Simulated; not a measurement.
Results of a calculation; reference values are marked as such.
Ionisation ladder of radon, from Rn XXIII to Rn XLIV. Each ion is in the ground configuration listed by NIST, and IE = E(next ion) - E(this ion). Code: a radial shooting solver on a logarithmic mesh with Libxc functionals. Model: scalar-relativistic Kohn-Sham, SCAN, spin-polarised, spherical densities, finite nucleus; open shells are filled with parallel spins first (spin-orbit coupling, left out, can overturn this in heavy ions); meta-GGA in the generalised Kohn-Sham scheme; Fermi nuclear charge, rms radius 5.6915 fm.

species,configuration,E (hartree),"IE, Delta-SCF (eV)",-e(HOMO) (eV),HOMO,<r> HOMO (bohr),"IE, NIST (eV)",kind,error (eV)
Rn XXIII,[Kr] 4d10 4f14 5s2 5p2,-23363.2693,604.57,590.74,5p up,0.772,640,theory,-35.4
Rn XXIV,[Kr] 4d10 4f14 5s2 5p1,-23341.0517,632.48,619.59,5p up,0.764,680,theory,-47.5
Rn XXV,[Kr] 4d10 4f14 5s2,-23317.8084,749.29,735.80,5s,0.702,760,theory,-10.7
Rn XXVI,[Kr] 4d10 4f14 5s1,-23290.2726,783.01,769.40,5s up,0.697,800,theory,-17.0
Rn XXVII,[Kr] 4d10 4f14,-23261.4975,903.83,877.53,4f,0.387,850,theory,+53.8
Rn XXVIII,[Kr] 4d10 4f13,-23228.2822,957.55,930.75,4f down,0.382,920,theory,+37.5
Rn XXIX,[Kr] 4d10 4f12,-23193.0929,1012.3,984.99,4f down,0.377,980,theory,+32.3
Rn XXX,[Kr] 4d10 4f11,-23155.8928,1067.9,1040.2,4f down,0.372,1050,theory,+17.9
Rn XXXI,[Kr] 4d10 4f10,-23116.6464,1124.6,1096.4,4f down,0.368,1110,theory,+14.6
Rn XXXII,[Kr] 4d10 4f9,-23075.3197,1182.1,1153.5,4f down,0.364,1180,theory,+2.1
Rn XXXIII,[Kr] 4d10 4f8,-23031.8799,1240.4,1211.4,4f down,0.360,1250,theory,-9.6
Rn XXXIV,[Kr] 4d10 4f7,-22986.2959,1319.9,1289.7,4f up,0.354,1310,theory,+9.9
Rn XXXV,[Kr] 4d10 4f6,-22937.7893,1381.6,1351.0,4f up,0.350,1390,theory,-8.4
Rn XXXVI,[Kr] 4d10 4f5,-22887.0157,1444.2,1413.2,4f up,0.346,1460,theory,-15.8
Rn XXXVII,[Kr] 4d10 4f4,-22833.9411,1507.7,1476.3,4f up,0.342,1520,theory,-12.3
Rn XXXVIII,[Kr] 4d10 4f3,-22778.5335,1572.0,1540.2,4f up,0.339,1590,theory,-18.0
Rn XXXIX,[Kr] 4d10 4f2,-22720.7618,1637.2,1605.0,4f up,0.336,1660,theory,-22.8
Rn XL,[Kr] 4d10 4f1,-22660.5964,1703.1,1670.5,4f up,0.332,1720,theory,-16.9
Rn XLI,[Kr] 4d10,-22598.0084,2051.9,2022.3,4d,0.353,2033,theory,+18.9
Rn XLII,[Kr] 4d9,-22522.6031,2114.3,2084.5,4d down,0.351,2094,theory,+20.3
Rn XLIII,[Kr] 4d8,-22444.9046,2177.0,2147.1,4d down,0.348,2158,theory,+19.0
Rn XLIV,[Kr] 4d7,-22364.9030,2239.8,2209.9,4d down,0.346,2227,theory,+12.8

Reference values: NIST Atomic Spectra Database (exp. = measured, semi-emp. = semi-empirical, theory = theoretical value adopted there). The ionisation energy per charge of the ion left behind rises most, in proportion, at Rn XLI ([Kr] 4d10), from 42.578 to 50.046 eV. Open shells are spherical and high-spin; term and fine-structure splittings are not resolved. Spin-orbit splitting is averaged out at the scalar-relativistic level.

Cost: 23 timed runs behind this took 0.17 to 0.26 s of wall time each (median 0.21 s), on one thread (processor not recorded).
